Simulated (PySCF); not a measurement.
Intended: HFSi, triplet, geometry from GFN2-xTB (the spin is typed, not shown lowest), DF-MP2/aug-cc-pVDZ run with PySCF.

Here is a job for PySCF.
```python
from pyscf import gto, scf, mp

mol = gto.M(
    atom='''
Si   -0.23834502   -0.38423607    0.39317269
H    -1.01253254   -1.27406873   -0.43473370
F     0.48326253    0.73926375   -0.56329823
''',
    basis='aug-cc-pvdz',
    spin=2,
    verbose=3,
)

mf = scf.UHF(mol)
mf = mf.density_fit(auxbasis='def2-universal-jkfit')
mf.kernel()

pt = mp.MP2(mf)
pt.kernel()
print('E(MP2) = %.10f' % pt.e_tot)
```

Output, abridged:

```
converged SCF energy = -388.928977484847  <S^2> = 2.0043196  2S+1 = 3.0028783
E(DFUMP2) = -389.212095265477  E_corr = -0.283117780630073
E(SCS-DFUMP2) = -389.202817083441  E_corr = -0.273839598593427
E(MP2) = -389.2120952655
```

### Question
Diagnose this run.

### Answer
frozen was left out, so core electrons are correlated in a valence basis. The run ends without an error, but with the wrong result: -389.21210 Eh against -389.20185 Eh for the correct input (-6.43 kcal/mol). Signs: MP2 correlation energy -0.2831 Eh in place of -0.2729 Eh. Mend: frozen=6.
```diff
-pt = mp.MP2(mf)
+pt = mp.MP2(mf, frozen=6)
 pt.kernel()
```
